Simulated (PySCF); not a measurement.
# Excitation energy of Rn⁺ by level of theory

Rn⁺ [Xe] 4f14 5d10 6s2 6p5 (2P) → Rn⁺ [Xe] 4f14 5d10 6s1 6p6 (2S), as a difference of total energies. All numbers are calculated (PySCF 2.14, a scalar-relativistic core potential, in def2-QZVPPD with the def2 core potential (60 electrons)). Correlated levels: valence: 5s2 5p6 5d10 frozen; valence and next inner shell: nothing frozen outside the core potential. The calculations carry no spin-orbit coupling.

```csv
method,excitation energy (eV)
UHF,17.209
LDA,14.802
PBE,14.759
PBE0,15.403
wB97X,15.635
r2SCAN0,15.709
PW91,14.766
MP2 (valence),15.303
SCS-MP2 (valence),15.058
MP2 (valence and next inner shell),14.479
SCS-MP2 (valence and next inner shell),14.353
```

Question: Estimate what r2SCAN gives.

Answer: 15.180 eV, closest to SCS-MP2 (valence) among the rows shown.

Question: Estimate what TPSSh gives.

Answer: 15.076 eV, closest to SCS-MP2 (valence) among the rows shown.
